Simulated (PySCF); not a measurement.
## Spinor energies of Es⁸⁹⁺ (einsteinium, charge +89)

Start: [Ne]. Calculated with PySCF 2.14 in an uncontracted even-tempered set (16 s from 22 bohr⁻², ratio 2.6; 14 p from 29 bohr⁻², ratio 2.6; 6 d from 30 bohr⁻², ratio 2.8; 3 f from 610 bohr⁻², ratio 2.8): generalised Hartree-Fock with the X2C-1e Hamiltonian and a Gaussian nucleus; spin-orbit coupling (SO) screened by Boettger's factors.

| spinor shell | electrons | ε, screened SO (eV) | weight of nominal j (screened SO) | rms radius, screened SO (bohr) |
| --- | --- | --- | --- | --- |
| 1s1/2 | 2 | -149104.4 | 1.000 | 0.0136 |
| 2s1/2 | 2 | -36207.8 | 1.000 | 0.0544 |
| 2p1/2 | 2 | -35431.1 | 1.000 | 0.0451 |

Problem. Where does 2p3/2 lie, and what is the 2p spin-orbit splitting (screened SO)?

Solution. At -29723.9 eV, 5707.3 eV above 2p1/2.

| quantity | screened SO |
| --- | --- |
| E (hartree) | -21612.03015 |
| M_J | 0 |
| ⟨J²⟩ | 0.000 |
| ⟨L²⟩ | 0.140 |
| ⟨S²⟩ | 0.140 |

Breit and QED terms are absent; they matter most for the inner s and p1/2 levels.

Densities and radii are taken from the X2C orbitals without a picture-change correction, which distorts them close to the nucleus.
